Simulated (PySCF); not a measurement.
CAuO, sextet, geometry from GFN2-xTB of the parent state (such geometries of metal compounds can be far from the true shape) (the multiplicity is a formal guess) (core potentials on Au); PySCF with SVWN5/def2-SV(P).

The PySCF input:
```python
from pyscf import gto, scf, dft

mol = gto.M(
    atom='''
Au   -0.22153076   -0.21877232   -0.20724330
O     1.67990417    1.20170291    1.42540504
C     0.67694946    1.27823174    0.82816337
''',
    basis='def2-sv(p)',
    ecp={'Au': 'def2-sv(p)'},
    spin=5,
    verbose=5,
)

mf = dft.UKS(mol)
mf.xc = 'lda,vwn'
mf.kernel()
```

The log (banner, timings and long lists left out):

```
PySCF version 2.14.0

[INPUT] verbose = 5
[INPUT] max_memory = 4000
[INPUT] num. atoms = 3
[INPUT] num. electrons = 33
[INPUT] charge = 0
[INPUT] spin (= nelec alpha-beta = 2S) = 5
[INPUT] symmetry False subgroup None
[INPUT] Mole.unit = angstrom
[INPUT] Symbol           X                Y                Z      unit          X                Y                Z       unit  Magmom
[...]
[INPUT] ---------------- BASIS SET ----------------
[INPUT] l, kappa, [nprim/nctr], expnt,             c_1 c_2 ...
[INPUT] C
[...]
                                186.29004992      0.040638409211
                                42.251176346      0.18025593888
                                11.676557932      0.46315121755
                                3.5930506482      0.44087173314
[...]
                                2.0103545142      0.21117025112
                                0.54771004707     0.51328172114
[...]
[INPUT] Au
[...]
                                12.193477         0.79105526778
[...]
                                7.335326          -0.72681584494
                                1.6575296365      0.57315511417
                                0.78159310216     0.49579068859
[...]
                                3.568257          0.40197233762
                                1.234575713       0.46001988624
                                0.48190232338     0.461521309579
[...]
[INPUT] O
[...]
                                340.87010191      -0.03989003923
                                77.363135167      -0.17853911985
                                21.47964494       -0.46427684959
                                6.6589433124      -0.44309745172
[...]
                                3.863550544       0.23094120765
                                1.0480920883      0.51375311064
[...]
nuclear repulsion = 79.3540168613607
number of shells = 23
number of NR pGTOs = 98
number of NR cGTOs = 53
basis = def2-sv(p)
ecp = {'Au': 'def2-sv(p)'}

******** <class 'pyscf.dft.uks.UKS'> ********
method = UKS
initial guess = minao
damping factor = 0
level_shift factor = 0
DIIS = <class 'pyscf.scf.diis.CDIIS'>
diis_start_cycle = 1
diis_space = 8
diis_damp = 0
SCF conv_tol = 1e-09
SCF conv_tol_grad = None
SCF max_cycles = 50
direct_scf = True
direct_scf_tol = 1e-13
number electrons alpha = 19  beta = 14
XC library pyscf.dft.libxc version 7.1.2
    S. Lehtola, C. Steigemann, M. J. T. Oliveira, and M. A. L. Marques,  SoftwareX 7, 1–5 (2018)
XC functionals = lda,vwn
[...]
  2.02311708e+02]
multiplicity <S^2> = 8.7539134  2S+1 = 6.0013043
nelec by numeric integration = [19.00000159 14.00000021]
E1 = -547.181720025873  E2 = 220.37058502438714  Ecoul = 245.87810521932556  Exc = -25.507520194938426
cycle= 13 E= -247.457118140125  delta_E= -4.13e-10  |g|= 6.03e-06  |ddm|= 6.14e-05

  alpha mo_energy =
[-1.87120684e+01 -9.88489399e+00 -4.16206946e+00 -2.39425105e+00
 -2.36224071e+00 -2.35909650e+00 -1.05906692e+00 -5.65199263e-01
 -4.88446971e-01 -4.63646528e-01 -4.50507684e-01 -4.14935008e-01
 -4.01863340e-01 -4.01457892e-01 -4.00091260e-01 -3.76769750e-01
 -2.53731158e-01 -1.31235387e-01 -1.28217576e-01 -6.53090504e-02
 -4.21807423e-02  2.79287691e-02  7.61373663e-02  1.90931632e-01
  3.23929179e-01  3.33157803e-01  3.33944721e-01  3.65214282e-01
  3.97650007e-01  4.54192805e-01  4.68757384e-01  5.34783068e-01
  5.92341993e-01  6.03870074e-01  6.19387088e-01  7.83321823e-01
  8.59434365e-01  8.94637576e-01  9.77138797e-01  1.25875041e+00
  1.54060537e+00  1.55957106e+00  1.56461155e+00  1.68591781e+00
  1.84962611e+00  2.18560926e+00  2.46766294e+00  2.47511614e+00
  2.98734290e+00  3.00157171e+00  3.43052478e+00  4.22365437e+01
  2.02307413e+02]
  beta  mo_energy =
[-1.86825784e+01 -9.85500381e+00 -4.13686262e+00 -2.35645184e+00
 -2.34092847e+00 -2.33839732e+00 -1.00322299e+00 -5.03323226e-01
 -4.37100848e-01 -4.05558550e-01 -4.03174244e-01 -3.73619726e-01
 -3.73365579e-01 -3.62901195e-01 -3.57373756e-01 -3.23008093e-01
 -1.82463494e-01 -7.41379070e-02 -5.74514493e-02 -2.81830196e-02
  8.41096264e-03  5.68816010e-02  1.09408565e-01  2.28000136e-01
  3.68215267e-01  3.68605797e-01  3.77901296e-01  4.13444340e-01
  4.44879403e-01  5.12831412e-01  5.17728715e-01  5.85482775e-01
  6.40308815e-01  6.48971826e-01  6.58780675e-01  8.16979231e-01
  9.11844911e-01  9.32158915e-01  1.02994609e+00  1.30243990e+00
  1.61733942e+00  1.65403923e+00  1.65561941e+00  1.72276912e+00
  1.91642991e+00  2.26699730e+00  2.54236738e+00  2.55145312e+00
  3.05461964e+00  3.06396892e+00  3.48143680e+00  4.22517450e+01
  2.02311705e+02]
multiplicity <S^2> = 8.7539135  2S+1 = 6.0013043
nelec by numeric integration = [19.00000159 14.00000021]
E1 = -547.181751961628  E2 = 220.37061696124408  Ecoul = 245.87813810745973  Exc = -25.50752114621564
Extra cycle  E= -247.457118139023  delta_E= 1.1e-09  |g|= 4.24e-05  |ddm|= 5.52e-05
converged SCF energy = -247.457118139023  <S^2> = 8.7539135  2S+1 = 6.0013043
```
